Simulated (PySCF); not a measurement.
These 3 structures share the formula C8H18GaN. Computed with PBE0-D3(BJ)/def2-SVP geometry optimisation, gas phase in PySCF 2.14.0. One conformer each; no zero-point energy, no entropy. No frequencies were run at this level. Point groups hold within 0.08 Å.

Question: Order them by energy at this level, lowest first, and give relative energies in kJ/mol.
A. Ga(NCMe)Et3 (`CC#[N]->[Ga]([CH2]C)([CH2]C)[CH2]C`)
B. Ga(CNMe)Et3 (`C[CH2][Ga](<-[C-]#[N+]C)([CH2]C)[CH2]C`)
C. `[CH2:1]=[CH:2][CH2:3][C@@H:4]1[CH2:5][CH2:6][GaH2-:7][N+:8]1([CH3:9])[CH3:10]` with C1–C2–C3–C4 119°, C2–C3–C4–C5 -72°, C3–C4–C5–C6 176°, C4–C5–C6–Ga7 38°, C5–C6–Ga7–N8 -12°, C6–Ga7–N8–C9 104°

Answer: A (0.0), C (24.5), B (83.6).

```json
{"SMILES": "CC#[N]->[Ga]([CH2]C)([CH2]C)[CH2]C", "E (Eh)": "-2294.08562", "E rel (kJ/mol)": "0.0", "dipole (D)": "6.72", "point group": "near C3", "A, B, C (MHz)": "844.2, 661.1, 658.8"}
{"SMILES": "C=CC[C@@H]1C[CH2][GaH2-][N+]1(C)C", "E (Eh)": "-2294.07630", "E rel (kJ/mol)": "24.5", "dipole (D)": "4.18", "point group": "C1", "A, B, C (MHz)": "1695, 572.4, 487.7"}
{"SMILES": "C[CH2][Ga](<-[C-]#[N+]C)([CH2]C)[CH2]C", "E (Eh)": "-2294.05379", "E rel (kJ/mol)": "83.6", "dipole (D)": "6.67", "point group": "–", "A, B, C (MHz)": "839.6, 649.2, 648.7"}
```

Time and hardware: 3 timed runs behind this (PBE0-D3(BJ)/def2-SVP geometry optimisation; inputs of 28 atoms) needed 3.2 to 12 min of wall time each, on 1 to 2 threads of various AMD EPYC, Arm Neoverse and Intel Xeon processors. The hosts were shared, so the times are rough.
